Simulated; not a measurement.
Kinetic energies: the exact non-interacting value of the Kohn-Sham orbitals and orbital-free approximations, in hartree. Species: No+ [Rn] 5f14 7s1; Cm3+ [Rn] 5f7; Tc+ [Kr] 4d5 5s1. All-electron calculation, non-relativistic Kohn-Sham, PBE, spin-polarised, spherical densities, point nucleus. Program: a radial shooting solver on a logarithmic mesh with Libxc functionals. Every spin shell is full or empty, so the densities are truly spherical. Functionals are evaluated on that one density, not self-consistently.

| functional | No+ | Cm3+ | Tc+ |
|---|---|---|---|
| exact | 32788.4 | 28390.5 | 4204.27 |
| Thomas-Fermi | 31393 | 27159 | 3971.9 |
| TF + vW | 42085 | 36612 | 5809.6 |
| TF + vW/5 | 33531 | 29050 | 4339.4 |
| LC94 | 32802 | 28403 | 4207.7 |
| APBEK | 32807 | 28408 | 4210.4 |
| revAPBEK | 32846 | 28443 | 4218.6 |
| Perdew 92 | 32583 | 28211 | 4176.5 |
| LKT | 37553 | 32614 | 5060.7 |
| PG1 | 36494 | 31677 | 4879.0 |
| Ernzerhof | 32641 | 28263 | 4188.9 |

Run times: 3 timed runs behind this took 0.3 to 0.53 s of wall time each, on one thread (processor not recorded).
